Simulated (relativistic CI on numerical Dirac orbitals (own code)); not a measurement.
Computed by Dirac-Coulomb-Breit CI, orbitals from a KLI potential per configuration, QED by a radiative potential, unscaled Slater integrals (own radial code, finite nucleus).

CI space: 1s², 1s2s, 1s2p, 1s3s, 1s3p, 1s3d, 1s4s, 1s4p, 1s4d, 1s4f, 1s5s, 1s5p, 1s5d, 1s5f, 1s5g, 1s6s, 1s6p, 1s6d, 2s². Levels of other configurations are missing.

At this charge energies of transitions that change n are usually good to better than 1 %, and those within a shell (Δn = 0) to a few per cent.

Outline of the computed level scheme of Rn LXXXV. Lowest level of each configuration: 1s² ¹S0 at 0 eV; 1s2s ³S1 at 82310 eV; 1s2p ³P°1 at 82448 eV; 1s3s ³S1 at 98559 eV; 1s3p ³P°1 at 98595 eV; 1s3d ³D2 at 99547 eV; 1s4s ³S1 at 104090 eV; 1s4p ³P°1 at 104104 eV; 1s4d ³D2 at 104502 eV.

Some strong electric-dipole decays among the lowest 27 levels: 1s2p ¹P°1 → 1s² ¹S0 (4.0e+16 s⁻¹); 1s2p ³P°1 → 1s² ¹S0 (2.3e+16 s⁻¹); 1s3p ¹P°1 → 1s² ¹S0 (1.1e+16 s⁻¹); 1s3p ³P°1 → 1s² ¹S0 (5.3e+15 s⁻¹); 1s4p ¹P°1 → 1s² ¹S0 (4.7e+15 s⁻¹); 1s3d ³D3 → 1s2p ³P°2 (3.3e+15 s⁻¹); 1s3d ³D2 → 1s2p ³P°1 (3.3e+15 s⁻¹); 1s3d ¹D2 → 1s2p ¹P°1 (3.0e+15 s⁻¹).

LS names give the leading component of a level, which can be under half, so a name can repeat, a term be missing and a line seem to break the LS rules.

Timing: a run of the calculation behind this took 2.4 s (wall time) on one thread (processor not recorded).
